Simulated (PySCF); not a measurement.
A species of formula C5H13FSi has this rotational fingerprint, computed with PBE0/pcSseg-1 in PySCF (dipole) on a GFN2-xTB geometry, gas phase:

```
Rotational constants : A = 3916, B = 1089, C = 1049 MHz
Dipole components    : |μa| = 0.01 D, |μb| = 0.78 D, |μc| = 1.79 D
Inertial defect      : -111.23 u·Å²
κ                    : -0.97
```

Question: Which candidate fits, each taken in the one conformer that was computed?
A. `[CH3:1][SiH2:2][C@@H:3]([CH3:4])[CH2:5][CH2:6][F:7]` with C1–Si2–C3–C4 -73°, Si2–C3–C5–C6 61°, C3–C5–C6–F7 -75°
B. `[CH3:1][CH2:2][CH2:3][C@@H:4]([SiH3:5])[CH2:6][F:7]` with C1–C2–C3–C4 -174°, C2–C3–C4–Si5 164°, C3–C4–C6–F7 -69°
C. `[CH3:1][SiH2:2][CH2:3][C:4]([CH3:5])([CH3:6])[F:7]` with C1–Si2–C3–C4 162°, Si2–C3–C4–C5 61°
D. `[CH3:1][SiH2:2][CH2:3][CH2:4][C@H:5]([CH3:6])[F:7]` with C1–Si2–C3–C4 178°, Si2–C3–C4–C5 -179°, C3–C4–C5–C6 -177°
E. `[CH3:1][C@H:2]([F:3])[CH2:4][CH2:5][CH2:6][SiH3:7]` with C1–C2–C4–C5 -177°, C2–C4–C5–C6 180°, C4–C5–C6–Si7 179°

Answer: C. It is C[SiH2]CC(C)(C)F, a near-prolate asymmetric top, point group C1. The candidates at the same level (rigid rotor, commonest isotopes):

```json
{"SMILES": "CCC[C@@H]([SiH3])CF", "A (MHz)": "2853", "B (MHz)": "1143", "C (MHz)": "919.5", "μa (D)": "1.08", "μb (D)": "0.39", "μc (D)": "1.49", "Δ (u·Å²)": "-69.89", "point group": "C1", "rotor": "asymmetric top"}
{"SMILES": "C[SiH2]CC[C@H](C)F", "A (MHz)": "5567", "B (MHz)": "750.3", "C (MHz)": "695.4", "μa (D)": "0.19", "μb (D)": "1.04", "μc (D)": "1.02", "Δ (u·Å²)": "-37.55", "point group": "C1", "rotor": "near-prolate asymmetric top"}
{"SMILES": "C[C@H](F)CCC[SiH3]", "A (MHz)": "6198", "B (MHz)": "683.4", "C (MHz)": "641.8", "μa (D)": "0.43", "μb (D)": "1.87", "μc (D)": "0.53", "Δ (u·Å²)": "-33.58", "point group": "C1", "rotor": "near-prolate asymmetric top"}
{"SMILES": "C[SiH2][C@@H](C)CCF", "A (MHz)": "2250", "B (MHz)": "1740", "C (MHz)": "1201", "μa (D)": "0.33", "μb (D)": "1.86", "μc (D)": "0.43", "Δ (u·Å²)": "-94.22", "point group": "C1", "rotor": "asymmetric top"}
{"SMILES": "C[SiH2]CC(C)(C)F", "A (MHz)": "3916", "B (MHz)": "1089", "C (MHz)": "1049", "μa (D)": "0.01", "μb (D)": "0.78", "μc (D)": "1.79", "Δ (u·Å²)": "-111.23", "point group": "C1", "rotor": "near-prolate asymmetric top"}
```

`C[SiH2]CC[C@H](C)F` has A 42 % too high; `CCC[C@@H]([SiH3])CF` has A 27 % too low; `C[C@H](F)CCC[SiH3]` has A 58 % too high; `C[SiH2][C@@H](C)CCF` has B 60 % too high. No structure here is proved a minimum.

Time and hardware: 5 timed runs behind this (PBE0/pcSseg-1 NMR shielding; inputs of 20 atoms) took 34 to 71 s of wall time each (median 43 s), on one thread of Arm Neoverse N1 or Arm Neoverse V1. The hosts were shared with other jobs, which can slow a run.
